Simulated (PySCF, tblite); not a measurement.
Isomers of C4H7FO3. Calculated harmonic vibrations of the isolated species, GFN2-xTB (tblite), most abundant isotopes, no scaling. Against measured fundamentals such values can be off by several per cent, at times by over 20. One conformer each.

Electronic energies: PBE0/pcSseg-1 single points on the GFN2-xTB geometries (PySCF, gas phase).

```tsv
SMILES	electronic energy, lowest = 0 (kJ/mol)
CO[C@@H]1OCO[C@@H]1F	41.5
CO[C@@H]1CO[C@H](F)O1	0.0
CO[C@@H]1CO[C@@H](F)O1	2.3
F[C@H]1COCOCO1	42.4
FCOC1OCCO1	22.1
CO[C@@H]1OCO[C@H]1F	28.7
```

Task: How do GFN2-xTB zero-point energies change the relative energies?

Result: 
```
                SMILES  ZPE (kJ/mol)  of it from modes above 1550 cm⁻¹  electronic (kJ/mol)  with ZPE, lowest = 0 (kJ/mol)  lowest mode (cm⁻¹)  rings
 CO[C@@H]1CO[C@H](F)O1         297.0                             123.9                  0.0                            0.0                  61      1
CO[C@@H]1CO[C@@H](F)O1         296.7                             123.9                  2.3                            2.0                  60      1
            FCOC1OCCO1         298.3                             123.3                 22.1                           23.4                  57      1
   CO[C@@H]1OCO[C@H]1F         295.3                             123.2                 28.7                           26.9                  40      1
  CO[C@@H]1OCO[C@@H]1F         296.7                             123.1                 41.5                           41.3                  67      1
        F[C@H]1COCOCO1         299.3                             121.9                 42.4                           44.8                 116      1
```

The zero-point energies span 4.0 kJ/mol, from `CO[C@@H]1OCO[C@H]1F` to `F[C@H]1COCOCO1`. The order is unchanged.

Task: And how do the electronic energies of GFN2-xTB itself compare?

Result: `CO[C@@H]1CO[C@H](F)O1` 0.0; `CO[C@@H]1CO[C@@H](F)O1` 2.0; `FCOC1OCCO1` 14.3; `CO[C@@H]1OCO[C@H]1F` 32.7; `CO[C@@H]1OCO[C@@H]1F` 42.0; `F[C@H]1COCOCO1` 44.5 kJ/mol, lowest = 0. Against the energies above, taken from the same isomer `CO[C@@H]1CO[C@H](F)O1`, the largest difference is 7.8 kJ/mol.

Task: What do entropy and thermal enthalpy add at 298.15 K and 1 bar (rigid rotor, harmonic oscillator, one conformer each)?

Result: 
```tsv
SMILES	point group	symmetry number	S (J/(mol K))	H − H(0) (kJ/mol)	ZPE + H − H(0) − TS (kJ/mol)
CO[C@@H]1CO[C@H](F)O1	C1	1	364.8	22.67	210.9
CO[C@@H]1CO[C@@H](F)O1	C1	1	366.9	22.85	210.2
FCOC1OCCO1	C1	1	370.2	22.61	210.6
CO[C@@H]1OCO[C@H]1F	C1	1	377.4	23.67	206.4
CO[C@@H]1OCO[C@@H]1F	C1	1	365.4	22.80	210.6
F[C@H]1COCOCO1	C1	1	345.8	20.88	217.1
```

Wall-clock times with 15 atoms in the input: PBE0/pcSseg-1 NMR shielding in PySCF (6 runs), 42 to 54 s each. They ran on one thread of Arm Neoverse N1. The hosts were shared with other jobs.
